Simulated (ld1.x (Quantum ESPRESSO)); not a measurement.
## Pseudopotential generation for Th (Z = 90): TM, PBEsol, scalar-relativistic.

- Element: thorium (Th)
- Generator: ld1.x (Quantum ESPRESSO) 7.5
- Type: norm-conserving Troullier–Martins (Kleinman–Bylander form)
- Functional: PBEsol
- Relativity: scalar-relativistic
- Frozen core: [Rn]
- Valence charge: 4
- Reference configuration: 5f0 6d2 7s2 7p0
- Partial waves: 7p (bound, empty): rc 4.00 bohr; 6d (bound): rc 3.05 bohr; 5f (bound, empty): rc 2.05 bohr; 7s (bound): rc 3.70 bohr
- Local potential: the s channel
- Core correction: Bessel-smoothed model core, default radius (core density twice the valence density)

(1) Estimate the cutoffs (Ry, on a coarse ladder) from which the occupation-weighted sum of valence levels, in a spherical-Bessel basis at the reference potential, stays within 10 and 1 mRy of its value at 400 Ry.

(2) Does the potential have ghost states?

(3) Which valence shell sets the plane-wave cutoff?

(4) Tests: 5f0 6d2 7s1 7p0; 5f0 6d2 7s0 7p0; 5f0 6d1 7s0 7p0; 5f0 6d3 7s0 7p0; 5f0 6d2.5 7s1.5 7p0; 5f0 6d1 7s2 7p0; 5f0 6d2 7s1 7p1. Which has the largest error in its energy relative to the reference configuration, and how large is it?

Answers

(1) 8 Ry and 10 Ry. The cutoffs count occupied waves only; the empty 5f level needs 60 Ry at the loose tolerance.

(2) No extra level below or beside the all-electron valence levels (p, d, f, s tested).

(3) 6d: its level needs 10 Ry to come within 1 mRy, against 8 Ry for 7s.

(4) 5f0 6d1 7s0 7p0, with -296 meV (all-electron minus pseudo) on +37.94 eV.

Time and hardware: the calculation behind this needed 2.2 s (wall time) on one thread (processor not recorded).
